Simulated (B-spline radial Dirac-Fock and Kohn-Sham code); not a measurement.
# Satellites and hypersatellites of the K lines of Bk⁵⁺

System: Bk⁵⁺, [Rn] 5f6.

These are calculated numbers from a radial atomic solver; the model is Dirac-Fock ΔSCF + Breit + QED. Each two-hole energy is an average over J within one jj subconfiguration, not an observable level; in light atoms, where LS coupling holds, the j-resolved values are not observed lines, and for a K spectator the Kα1 hypersatellite is nearly forbidden. No correlation.

Lines without a spectator: Kα2 (K-L2) 107178.0 eV, Kα1 (K-L3) 112113.8 eV, Kβ3 (K-M2) 125399.8 eV, Kβ1 (K-M3) 126562.2 eV. Shifts in eV with one spectator hole (a dash: not computed, or left out as unreliable):

```
spectator hole      Kα2      Kα1      Kβ3      Kβ1
        K (1s)  +1545.5  +1766.2  +2033.8  +2087.3
    L2 (2p1/2)   +225.5   +335.8        –   +561.9
    L3 (2p3/2)   +115.1   +146.8   +326.7        –
    M2 (3p1/2)        –    +59.1    +96.6   +116.4
    M3 (3p3/2)   +20.13        –    +63.0    +67.5
    M4 (3d3/2)    +5.38    +3.58        –        –
    M5 (3d5/2)    -1.15    +5.13        –        –
```
